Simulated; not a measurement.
Q: Charge is removed step by step from the 7s1/2 level of neutral darmstadtium, starting from [Rn] 5f14 6d9 7s1. Calculated with a radial shooting solver on a logarithmic mesh with Libxc functionals: Dirac Kohn-Sham, PBEsol, spin-unpolarised, spherical densities, finite nucleus; open shells are shared between the two j in proportion to 2j + 1; Fermi nuclear charge, rms radius 6.05 fm (estimated from 0.836 A^(1/3) + 0.57 fm). At the starting occupation the eigenvalue is -8.070 eV. Estimate the energy to remove one whole electron from this level, the eigenvalue at the end, and how far E(n) bends from a straight line.

A: Delta-SCF 11.842 eV; final eigenvalue -15.740 eV; the deviation from the straight line is -0.960 eV at 0.5 electron removed, the largest on the grid computed. Slater's transition state (half an electron removed) gives 11.810 eV. Integrating minus the eigenvalue over the occupation (Janak's theorem) gives 11.842 eV. The mean slope of the eigenvalue, de/dn, is 7.67 eV per electron.

Run times: 11 timed runs behind this took 0.28 to 0.29 s of wall time each (median 0.28 s), on one thread (processor not recorded).
